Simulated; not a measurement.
All-electron atom: the tantalum ion Ta39+ in [Ar] 3d10 4s2 4p4. Calculated with a radial shooting solver on a logarithmic mesh with Libxc functionals: scalar-relativistic Kohn-Sham, B86b exchange with PBE correlation, spin-polarised, spherical densities, point nucleus; open shells are filled with parallel spins first (spin-orbit coupling, left out, can overturn this in heavy ions).

Normalised radial functions P(r) = r R(r), r in bohr:

```
   r/bohr * 3d up, o 4p up, + 4d up (the largest magnitude, 2.36, reaches the edge; | marks zero, & curves that meet)
 0.001115                             &
 0.001598                             &
  0.00229                             &
 0.003283                             &
 0.004705                             &o
 0.006744                             &o
 0.009666                             & o
  0.01385                             &   o
  0.01986                             |&    o
  0.02846                             | +*    o
  0.04113                             |   + *  o
  0.05895                             |      &    *
  0.08449                            o|          +       *
   0.1211                  o          |            +            *
   0.1736                 o           |      +                   *
   0.2488                      +      |  o               *
   0.3566          +                  |       *          o
   0.5111            +                | *               o
   0.7326                       +     *     o
     1.05                            +*o
```

3d up: eigenvalue -3431.7 eV, 0 radial nodes, <r> = 0.182 bohr, 90 % of the charge inside 0.281 bohr. 4p up: eigenvalue -1863.4 eV, 2 radial nodes at r = 0.0805, 0.236 bohr, <r> = 0.419 bohr, 90 % of the charge inside 0.597 bohr. 4d up (empty): eigenvalue -1674.3 eV, 1 radial node at r = 0.213 bohr, <r> = 0.416 bohr, 90 % of the charge inside 0.605 bohr.

Timing: the calculation behind this needed 0.18 s on one thread (processor not recorded).
